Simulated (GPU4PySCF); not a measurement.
Cu(hfac)(CO) (C6HCuF6O3), SMILES FC(F)(C1=[O]->[Cu]([O]C(C(F)(F)F)=C1)<-[C-]#[O+])F, multiplicity 1. Coordinates come from a B3LYP-D3(BJ)/def2-TZVP optimisation. The multiplicity is an assumed one; other spin states were not compared. The isomer is the one that the SMILES or the coordinates give; other isomers of the formula were not compared. Other conformers were not sampled.

Computed equilibrium geometry at B3LYP-D3(BJ)/def2-TZVP (GPU4PySCF confirms it by a frequency run) as bond lengths and angles (one conformer of several):
Atoms: Cu1 F2 C3 F4 F5 C6 C7 C8 C9 F10 F11 F12 O13 O14 H15 O16 C17. Bond lengths (Å): Cu1–O13 1.972, Cu1–O14 1.972, Cu1–C17 1.814, F2–C3 1.342, C3–F4 1.343, C3–F5 1.342, C3–C6 1.544, C6–C7 1.396, C6–O14 1.255, C7–C8 1.396, C7–H15 1.076, C8–C9 1.544, C8–O13 1.255, C9–F10 1.342, C9–F11 1.343, C9–F12 1.342, O16–C17 1.129. Bond angles (°): O13–Cu1–O14 93.2, O13–Cu1–C17 133.6, O14–Cu1–C17 133.2, F2–C3–F4 107.7, F2–C3–F5 108.0, F2–C3–C6 110.1, F4–C3–F5 107.7, F4–C3–C6 113.0, F5–C3–C6 110.1, C3–C6–C7 118.5, C3–C6–O14 113.2, C7–C6–O14 128.4, C6–C7–C8 122.5, C6–C7–H15 118.8, C8–C7–H15 118.8, C7–C8–C9 118.5, C7–C8–O13 128.4, C9–C8–O13 113.2, C8–C9–F10 110.1, C8–C9–F11 113.0, C8–C9–F12 110.1, F10–C9–F11 107.7, F10–C9–F12 108.0, F11–C9–F12 107.7, Cu1–O13–C8 123.8, Cu1–O14–C6 123.8, Cu1–C17–O16 179.9.
